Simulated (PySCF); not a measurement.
# Structure from NMR data

The spectra below were simulated for a compound C₅H₁₁OP.

1H NMR (600 MHz, computed): δ 7.23 (m, 1H), 6.85 (m, 1H), 6.74 (m, 1H), 6.12 (m, 1H), 1.40 (m, 3H), 1.24 (m, 1H), 1.16 (m, 3H).

13C{1H} NMR (computed): δ 145.1 (CH2), 140.2 (CH), 33.3 (CH), 18.2 (CH3), 14.1 (CH3).

PySCF 2.14 calculation with GFN2-xTB geometry and NMR shieldings at PBE0/pcSseg-1/GIAO; non-relativistic, fast rotation and ring inversion assumed for equivalent nuclei, gas phase, one computed conformer.

δ = σ(ref) − σ, references computed at the same level: 1H, 13C against TMS.

Q: Which candidate is it?
A. CC[C@H]1C[P@H](=O)C1
B. CC(C)P1(=O)CC1
C. C=C[P@H](=O)C(C)C

A: C. 

5 carbon signals for 5 carbons: no two carbons are equivalent. Carbon types of the structure: 2 × CH, 1 × CH2, 2 × CH3, leaving 1 H on heteroatoms. δC 145.1: terminal =CH2 carbon; as expected for a trigonal carbon in a double bond. δC 140.2: alkene CH; the olefinic region. δC 18.2, 14.1: methyl carbon; saturated and bonded to C and H only. δH 6.85, 6.74: hydrogen on a terminal =CH2 carbon; a vinylic proton, deshielded by the sp2 carbon and the C=C anisotropy. δH 6.12: hydrogen on an alkene CH; a vinylic proton, deshielded by the sp2 carbon and the C=C anisotropy.

The others: CC(C)P1(=O)CC1 would give 3 carbon signals, not 5; CC[C@H]1C[P@H](=O)C1 would give 4 carbon signals, not 5.

Splittings by 31P in the carbon and heteronuclear signals aren't shown, as no couplings were computed. Shifts are as computed. Against solution values, carbons near 30 ppm lie about +3 ppm off and those near 130 ppm about +5 ppm. Of 1211 compounds with measured shifts, 218 miss one by over three times the rms of a fit or turn the order of signals round; such compounds aren't used in these exercises. No couplings were computed; multiplicities are counted from neighbouring protons, with m where these are inequivalent, close in shift, in a saturated or five-membered ring or joined by F or P, and br s for small geminal =CH2 splittings.

Time and hardware: 3 timed runs behind this (PBE0/pcSseg-1 NMR shielding; inputs of 18 atoms) took 37 s to 1.8 min of wall time each, on one thread of Arm Neoverse V1 (where recorded). Some hosts were shared, so the times are rough.
